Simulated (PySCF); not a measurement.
Bonds (- single, = double, # triple, : aromatic): F1-C2, C2-F3, C2-F4, C2-C5, C5-C6, C6-C7, C7-C8, C8-Ge9, Ge9-C10, C10-C5. C5 carries H11; C6 carries H12, H13; C7 carries H14, H15; C8 carries H16, H17; Ge9 carries H18, H19; C10 carries H20, H21. Stereochemistry as in FC(F)(F)[C@@H]1CC[CH2][GeH2][CH2]1. H13, H15, H16, H18, H21 are cis to C2 on the ring; H12, H14, H17, H19, H20 are trans to C2 on the ring.

Geometry: PBE0-D3(BJ)/def2-SVP; GIAO absolute shieldings from PySCF 2.14, gas phase, non-relativistic, averaged over equivalent atoms.

At PBE0/pcSseg-1 (249 basis functions, 67 s wall time on 1 thread of an Arm Neoverse V2, shared host):
```json
{"atoms": "F1/F3/F4", "σ (ppm)": "258.9"}
{"atoms": "C2", "σ (ppm)": "50.1"}
{"atoms": "C5", "σ (ppm)": "144.7"}
{"atoms": "C6", "σ (ppm)": "155.3"}
{"atoms": "C7", "σ (ppm)": "162.9"}
{"atoms": "C8", "σ (ppm)": "174.8"}
{"atoms": "C10", "σ (ppm)": "175.9"}
{"atoms": "Ge9", "σ (ppm)": "1493.3"}
{"atoms": "H18", "σ (ppm)": "27.10"}
{"atoms": "H19", "σ (ppm)": "27.43"}
{"atoms": "H11", "σ (ppm)": "28.95"}
{"atoms": "H13", "σ (ppm)": "29.33"}
{"atoms": "H15", "σ (ppm)": "29.41"}
{"atoms": "H14", "σ (ppm)": "29.56"}
{"atoms": "H21", "σ (ppm)": "30.02"}
{"atoms": "H12", "σ (ppm)": "30.12"}
{"atoms": "H16", "σ (ppm)": "30.21"}
{"atoms": "H20", "σ (ppm)": "30.39"}
{"atoms": "H17", "σ (ppm)": "30.47"}
```

Problem. Predict the values at WP04/pcSseg-1 on the same geometry.

Solution. 
```tsv
atoms	σ at WP04/pcSseg-1	change
F1/F3/F4	257.5	-1.4
C2	32.7	-17.4
C5	128.9	-15.8
C6	141.8	-13.5
C7	147.8	-15.1
C8	159.3	-15.5
C10	160.2	-15.7
Ge9	1422.7	-70.6
H18	27.85	+0.75
H19	28.18	+0.75
H11	29.19	+0.24
H13	29.69	+0.36
H15	29.74	+0.33
H14	29.94	+0.38
H21	30.31	+0.29
H12	30.42	+0.30
H16	30.58	+0.37
H20	30.73	+0.34
H17	30.81	+0.34
```

The largest change is at Ge9 (germanium bonded to 2 C, 2 H, in a 6-membered ring). Cost: 249 basis functions, 51 s wall time on 1 thread of an Arm Neoverse V2, shared host. The order of the carbon signals is the same at both levels.

Relativistic effects, spin–orbit coupling among them, are left out; they matter for Ge and for the light atoms bonded to it.
